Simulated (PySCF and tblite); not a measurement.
Values are calculated unless marked as measured or tabulated.
Stationary points of C6H10FN at GFN2-xTB, in Å:

Structure A

```
 1 F     1.003   -2.023    0.775
 2 C     1.128   -0.661    0.751
 3 C     2.195   -0.134   -0.220
 4 N     1.142    0.559   -0.907
 5 C     0.070    0.085   -0.088
 6 C    -0.917    1.053    0.595
 7 C    -2.086    0.165    0.142
 8 C    -1.120   -0.689   -0.692
 9 H     1.220   -0.332    1.789
10 H     2.962    0.503    0.238
11 H     2.681   -0.928   -0.800
12 H     1.159    1.199   -1.673
13 H    -0.909    2.038    0.133
14 H    -0.790    1.165    1.670
15 H    -2.862    0.675   -0.424
16 H    -2.548   -0.384    0.959
17 H    -1.206   -0.535   -1.765
18 H    -1.122   -1.756   -0.482
```

Structure B

```
 1 F     0.974   -1.950    1.057
 2 C     1.152   -0.596    0.942
 3 C     2.159   -0.153   -0.121
 4 N     1.167    0.800   -0.623
 5 C     0.088    0.163    0.133
 6 C    -0.971    1.042    0.812
 7 C    -2.077    0.151    0.225
 8 C    -1.023   -0.635   -0.571
 9 H     1.326   -0.206    1.948
10 H     3.072    0.325    0.236
11 H     2.411   -0.972   -0.802
12 H     1.044    0.846   -1.627
13 H    -0.962    2.058    0.425
14 H    -0.912    1.072    1.897
15 H    -2.817    0.671   -0.379
16 H    -2.589   -0.451    0.972
17 H    -1.054   -0.455   -1.645
18 H    -0.997   -1.707   -0.389
```

Structure C

```
 1 F     1.041   -2.054    0.883
 2 C     1.131   -0.688    0.860
 3 C     2.170   -0.133   -0.119
 4 N     1.097    0.443   -0.936
 5 C     0.063    0.028    0.016
 6 C    -0.876    1.045    0.685
 7 C    -2.084    0.188    0.273
 8 C    -1.153   -0.740   -0.522
 9 H     1.216   -0.363    1.902
10 H     2.872    0.577    0.325
11 H     2.720   -0.904   -0.662
12 H     1.154    1.437   -1.118
13 H    -0.846    2.021    0.204
14 H    -0.729    1.173    1.757
15 H    -2.834    0.707   -0.319
16 H    -2.572   -0.301    1.112
17 H    -1.242   -0.649   -1.601
18 H    -1.180   -1.791   -0.245
```

Geometries: GFN2-xTB; energies: PBE0/pcSseg-1 + D3(BJ); zero-point and thermal terms from GFN2-xTB harmonic modes (soft modes blended into free rotors).

Problem. Which structure is a saddle point, and along which motion?

Solution. A: one imaginary mode (594i cm⁻¹ at GFN2-xTB, mostly on H12, N4), along the pyramidal inversion at N4.

Problem. Give their symmetry and energies above the lowest.

Solution. A C1, 4.7 kcal/mol; B C1, 0.0 kcal/mol; C C1, 1.6 kcal/mol.

The run behind this (18 atoms in its input) took 67 s on one thread of Arm Neoverse V2, with a peak memory of 0.87 GiB. The host was shared, so the time is rough.
